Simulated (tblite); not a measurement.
C4H13NSi3.
Z-matrix (Å and degrees, GFN2-xTB geometry), rows numbered from 1:
```
N 
C   1  1.4616
C   2  1.4970  1  113.30
C   3  1.3443  2  128.48  1    88.17
Si  4  1.8730  3   94.59  2  -176.25
C   3  1.5087  2  125.46  1   -87.97
Si  6  1.8997  3  112.12  2   -67.99
Si  6  1.8967  3  114.15  2    59.88
H   1  1.0148  2  110.02  3    62.56
H   1  1.0156  2  109.45  3   -55.33
H   2  1.0935  1  107.64  3  -122.22
H   2  1.0952  1  107.01  3   121.12
H   4  1.0786  3  126.95  2     3.87
H   5  1.4615  4  118.49  3  -111.87
H   5  1.4631  4  117.39  3   110.33
H   7  1.4673  6  111.62  3    73.21
H   7  1.4647  6  108.67  3  -166.75
H   7  1.4663  6  109.64  3   -46.73
H   8  1.4700  6  109.98  3    47.47
H   8  1.4633  6  109.13  3   167.15
H   8  1.4691  6  111.83  3   -72.50
```

Method: GFN2-xTB as coded in tblite; computed harmonic values from a numerical Hessian at the method's own geometry, unscaled. The method is semi-empirical: single wavenumbers can be off by several per cent or more. Modes of hydrogen on silicon can be 10 to 20 % off. One conformer, not necessarily the lowest.

Harmonic wavenumbers (cm⁻¹): 37.3, 95.0, 124.8, 136.0, 151.8, 160.8, 171.9, 191.1, 253.5, 270.4, 339.8, 430.3, 439.7, 463.7, 481.7, 504.0, 513.0, 519.4, 554.1, 600.3, 635.7, 757.4, 767.6, 770.3, 777.6, 782.9, 796.4, 800.6, 808.1, 818.3, 828.8, 885.0, 911.0, 958.4, 1001.3, 1081.0, 1088.3, 1114.2, 1248.6, 1295.4, 1308.5, 1465.3, 1564.5, 1599.8, 2195.4, 2210.6, 2224.5, 2236.8, 2245.4, 2253.8, 2263.3, 2274.7, 2942.8, 2960.1, 3064.5, 3379.1, 3411.6.

A = 1250, B = 1020, C = 901.2 MHz; mass 159.036 u (most abundant isotopes); point group C1, symmetry number 1.

**Question.** Zero-point energy?

**Answer.** Half the sum of the wavenumbers: 32083 cm⁻¹ = 91.73 kcal/mol.

**Question.** Entropy at 350 K, 1 bar (ideal gas, RRHO, classical rotation)?

**Answer.** Translation 41.92, rotation 30.49, vibration 45.87: S = 118.3 cal/(mol K).

**Question.** And Cp and H(350 K) − H(0)?

**Answer.** Cp = 56.80 cal/(mol K), of which vibrations give 48.85 (their classical limit is 57 R = 113.3); H(350 K) − H(0) = 11.45 kcal/mol without the zero-point energy, 8.67 from vibrations.

**Question.** How do the functions run with temperature in this model?

**Answer.** 
```csv
T (K),S (cal/(mol K)),Cp (cal/(mol K)),H − H(0) (kcal/mol),G − H(0) (kcal/mol),ln q(vib)
50,60.3,13.9,0.51,-2.51,0.57
100,72.5,22.1,1.42,-5.84,1.95
298.15,109.7,50.6,8.66,-24.04,8.77
373.15,122.0,59.3,12.79,-32.73,11.44
500,141.1,70.9,21.09,-49.44,15.89
750,173.0,86.3,40.90,-88.83,24.11
1000,199.3,96.2,63.80,-135.46,31.53
```

q(vib) and H(0) count from the zero-point level.

**Question.** Blend soft modes into free rotors: weight 1/[1 + (100 cm⁻¹/ν̃)⁴] for the oscillator and the rest for a rotor with moment μB/(μ + B), μ = h/(8π²ν), B = 10⁻⁴⁴ kg m². What vibrational entropy results?

**Answer.** 43.36 cal/(mol K) in place of 45.87, which changes −T·S at 350 K by +0.88 kcal/mol.

**Question.** What must be added to the electronic energy to get the Gibbs energy at 350 K and 1 bar?

**Answer.** ZPE + [H(350 K) − H(0)] − T·S = 91.73 + 11.45 − 41.40 = 61.78 kcal/mol.

**Question.** Which modes carry the vibrational entropy at 350 K?

**Answer.** 37.3 cm⁻¹: 5.72; 95.0 cm⁻¹: 3.87; 124.8 cm⁻¹: 3.34; 136.0 cm⁻¹: 3.17; 151.8 cm⁻¹: 2.96; 160.8 cm⁻¹: 2.85 cal/(mol K); the other 51 give 23.98 together.

Hindered rotation and anharmonicity are outside this model. Other conformers, if any are populated, would add a mixing term that is left out. The structure is chiral; the term R ln 2 for an equal mix with its mirror image is left out.

The run took 1.2 s wall on Arm Neoverse V1, one thread (shared host). This covers the Hessian and the dipole derivatives.
